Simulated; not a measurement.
```yaml
crystal:
  periodic: [false, false, false]
  atoms:
    - {symbol: N, position_ang: [1.874817, -1.428521, 0.964249]}
    - {symbol: C, position_ang: [1.020892, -0.773798, 0.555959]}
    - {symbol: Ge, position_ang: [-0.408287, 0.330103, -0.082364]}
    - {symbol: Cl, position_ang: [-1.805713, -0.950888, -1.035121]}
    - {symbol: Cl, position_ang: [0.424416, 1.663350, -1.507331]}
    - {symbol: H, position_ang: [-1.064124, 1.095655, 1.058508]}
basis:
  gaussian: {orbitals: aug-pcseg-2}
magnetization: {spin_polarized: true, initial_magnetization: 2}
hamiltonian: {xc: {name: HF}}
correlation: {method: mp2, frozen_orbitals: {N: 0}}
scf: {lower_state_search: light}
output: {forces: true}
```

```sh
$ dft run in.yaml --threads 4 --pin off --events-out ev --progress --plain --max-ram 10444MiB
```

It prints (some lines left out):

```
Functional definition: HF
Error: "frozen_orbitals" has no count for C
```

In this input frozen orbitals are typed for one element alone, and the program wants a count for each. The program refused the input.
